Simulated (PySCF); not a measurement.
Labels have come off several samples. The candidates:

A. SMILES C=Cc1ncnn1C=O
B. SMILES O=COC1=C[Si@H](C#C)O[SiH2]1
C. SMILES C#CC(=C=CC)C#C
D. SMILES C1=CC(=O)C(C#CC)C1=O

Spectrum 1. ¹H NMR (400 MHz, computed): δ 8.11 (s, 1H), 6.50 (d, 1H), 5.40 (m, 1H), 5.31 (m, 1H), 5.25 (m, 1H), 1.98 (d, 1H). ¹³C{¹H} NMR (computed): δ 171.0 (C), 167.8 (CH), 130.1 (CH), 101.9 (CH), 89.6 (C).

Spectrum 2. ¹H NMR (400 MHz, computed): δ 9.41 (s, 1H), 8.19 (m, 1H), 7.95 (s, 1H), 7.49 (m, 1H), 6.34 (m, 1H). ¹³C{¹H} NMR (computed): δ 166.6 (CH), 162.6 (C), 158.1 (CH), 137.8 (CH2), 130.6 (CH).

Spectrum 3. ¹H NMR (400 MHz, computed): δ 7.28 (s, 2H), 3.37 (s, 1H), 1.98 (s, 3H). ¹³C{¹H} NMR (computed): δ 202.9 (C), 156.6 (CH), 88.4 (C), 78.5 (C), 45.4 (CH), 4.6 (CH3).

Spectrum 4. ¹H NMR (400 MHz, computed): δ 5.91 (m, 1H), 2.64 (s, 2H), 1.91 (m, 3H). ¹³C{¹H} NMR (computed): δ 235.9 (C), 97.7 (CH), 89.5 (CH), 80.3 (C), 79.2 (C), 17.4 (CH3).

[PySCF 2.14: shielding tensors at PBE0/pcSseg-1 (GIAO); GFN2-xTB structure; one computed conformer; averaged over atoms made equivalent by symmetry, fast rotation or ring inversion; isolated molecule; non-relativistic Hamiltonian]

Chemical shifts δ = σref − σ; TMS for ¹H and ¹³C, all at this level. Where no couplings were computed, multiplicities follow the n + 1 count of equivalent neighbours, and m marks all less simple cases (inequivalent or close neighbours, rings, F or P nearby). Shifts are as computed. Against solution values, carbons near 30 ppm lie about +3 ppm off and those near 130 ppm about +5 ppm. Of 1309 compounds with measured shifts, 239 miss one by over three times the rms of a fit or turn the order of signals round; such compounds aren't used in these exercises.

**Question.** Which spectrum belongs to which compound?

**Answer.** 1–B, 2–A, 3–D, 4–C.

- Spectrum 1 (B): 5 ¹³C signals; δC 171.0 is an alkene carbon bearing oxygen; δC 167.8 is an ester carbonyl carbon.
- Spectrum 2 (A): 5 ¹³C signals; δC 166.6 is an amide carbonyl carbon; δC 137.8 is a terminal =CH2 carbon.
- Spectrum 3 (D): 6 ¹³C signals; δC 202.9 is a ketone carbonyl carbon; δC 156.6 is a β carbon of a C=C–C=O unit.
- Spectrum 4 (C): 6 ¹³C signals; δC 235.9 is a central carbon of an allene; δC 89.5 is a terminal alkyne carbon.

Cost: 4 timed runs behind this (PBE0/pcSseg-1 NMR shielding; inputs of 14 to 16 atoms) took 25 to 70 s of wall time each, on one thread of various Arm Neoverse processors. The hosts were shared with other jobs.
